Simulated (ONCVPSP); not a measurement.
# LDA (Perdew-Wang 92) ONCV dataset for terbium, scalar-relativistic all-electron reference.

The input file (ONCVPSP 4.0.1):

```
# ATOM AND REFERENCE CONFIGURATION
# atsym  z   nc   nv     iexc    psfile
  Tb 65.00    9    5  -001012      upf
#
#   n    l    f
    1    0    2.00
    2    0    2.00
    2    1    6.00
    3    0    2.00
    3    1    6.00
    3    2   10.00
    4    0    2.00
    4    1    6.00
    4    2   10.00
    4    3    8.50
    5    0    2.00
    5    1    6.00
    5    2    0.50
    6    0    2.00
#
# PSEUDOPOTENTIAL AND OPTIMIZATION
# lmax
    3
#
#   l,   rc,      ep,       ncon, nbas, qcut
    0    2.35    0.00    4    7    6.50
    1    1.65    0.00    4    7    4.60
    2    2.35    0.00    3    8    4.60
    3    0.65    0.00    4    9   16.10
#
# LOCAL POTENTIAL
# lloc, lpopt,  rc(5),   dvloc0
    4    5    0.50    3.00
#
# VANDERBILT-KLEINMAN-BYLANDER PROJECTORs
# l, nproj, debl
    0    3    2.30
    1    2    1.20
    2    2    1.70
    3    2    1.90
#
# MODEL CORE CHARGE
# icmod, fcfact, rcfact
    2    0.20    0.85
#
# LOG DERIVATIVE ANALYSIS
# epsh1, epsh2, depsh
   -3.00    5.00    0.02
#
# OUTPUT GRID
# rlmax, drl
    6.00    0.01
#
# TEST CONFIGURATIONS
# ncnf
    4
# nvcnf
#   n    l    f
    5
    4    3    9.00
    5    0    2.00
    5    1    6.00
    5    2    0.00
    6    0    2.00
#
    5
    4    3    9.00
    5    0    2.00
    5    1    6.00
    5    2    0.00
    6    0    1.00
#
    5
    4    3    9.00
    5    0    2.00
    5    1    6.00
    5    2    0.00
    6    0    0.00
#
    6
    4    3    9.00
    5    0    2.00
    5    1    6.00
    5    2    0.00
    6    0    0.00
    6    1    2.00
#
```

Command:

```bash
oncvpsp.x < Tb.dat > Tb.out
```

Output (shortened: citation, most of the input echo, consistency checks and plot data are left out):

```
[... start of the log left out ...]

 Testing for highly-localized positive-energy ghosts
       l    <radius>/rc     E Basis Diag.   E Cutoff

       0        0.197489        3.138833     47.60  WARNING - GHOST(+)

       3        0.888756      367.605722   1157.59  WARNING - GHOST(+)

       3        0.555542      537.864057   1157.59  WARNING - GHOST(+)

Test configuration 0

   n   l     f        eae           eps        diff
   1   0  2.0000-1904.23717400
   2   0  2.0000 -315.80478257
   2   1  6.0000 -280.74778984
   3   0  2.0000  -70.13176569
   3   1  6.0000  -59.32137969
   3   2 10.0000  -45.20676913
   4   0  2.0000  -13.97204983
   4   1  6.0000  -10.40873069
   4   2 10.0000   -5.51726281
   4   3  8.5000   -0.22425699   -0.22352900    7.28D-04
   5   0  2.0000   -1.82028123   -1.82028034    8.89D-07
   5   1  6.0000   -0.97393047   -0.97393806   -7.60D-06
   5   2  0.5000   -0.07488724   -0.07489741   -1.02D-05
   6   0  2.0000   -0.15169153   -0.15169084    6.97D-07

    Total energies and differences
      AE_ref= -1.17011624D+04  AE_tst= -1.17011624D+04  dif=  0.00D+00
      PS_ref= -1.29730471D+02  PS_tst= -1.29730471D+02  dif= -2.27D-13
      PSP excitation error=  2.27D-13

Test configuration 1

sratom123: lschfb convergence ERROR n,l,iter=   4   3   4
```

The run stopped because the all-electron bound-state solver failed for one shell.

The run took about 2.7 s on one core of a shared server CPU.
